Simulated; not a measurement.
Ideal-gas functions of CH5NOZn, SMILES `[NH2][Zn][CH2]O` at 298.15 K and 1 bar, from a frequency run at PBE0-D4/def2-TZVP.

Molar mass 112.45 g/mol, point group Cs (symmetry number 1), electronic degeneracy 1, moments of inertia 18.369, 218.342, 230.88 u Å². Harmonic wavenumbers (cm⁻¹, unscaled): 53, 105, 139, 258, 302, 358, 528, 665, 683, 746, 1045, 1173, 1231, 1341, 1485, 1560, 2987, 3023, 3570, 3661, 3836.

Use S(trans) = R[1.5 ln M + 2.5 ln T − 1.1517]; rotational temperatures θ = 24.2544 K / I; S(rot) = R[ln(√π/σ · √(T³/θAθBθC)) + 1.5]; for each mode x = 1.438777 ν̃/T, S = R[x/(eˣ − 1) − ln(1 − e⁻ˣ)] and H = RT x/(eˣ − 1); 1 cm⁻¹ = 0.0119627 kJ/mol; R = 8.31446 J/(mol·K).

By hand: the entropy, in J/(mol·K).

Translation 167.8. Rotation: θ = 1.3204, 0.1111, 0.1051 K, giving 105.6. Vibration, mode by mode: 19.67, 14.06, 11.79, 7.01, 5.88, 4.73, 2.48, 1.47, 1.37, 1.07, 0.33, 0.19, 0.15, 0.10, 0.05, 0.04, 0.00, 0.00, 0.00, 0.00, 0.00, in all 70.4. Electronic 0.0. Sum 343.8 J/(mol·K).

By hand: H − E and G − E in kJ/mol, counted from the electronic energy.

Zero-point energy ½ × 28749 × 0.0119627 = 172.0; thermal vibration 10.7; translation, rotation and pV give 4 RT = 9.9. H − E = 192.6 kJ/mol, and G − E = 192.6 − 298.15 × 343.8/1000 = 90.1 kJ/mol.

Vibration gives 20 % of the entropy, 45.5 J/(mol·K) of it from the modes under 150 cm⁻¹: soft modes count most, and the harmonic formula is weakest for them. The sum counts one conformer and one mirror image; others add a mixing term.

Wall times of runs on this molecule (9 atoms): PBE0-D4/def2-TZVP vibrational analysis, 83 s; PBE0-D4/def2-TZVP relaxation, 88 s. They ran on 4 threads of Arm Neoverse V2. The hosts were shared, so the times are rough. The program was a development build.
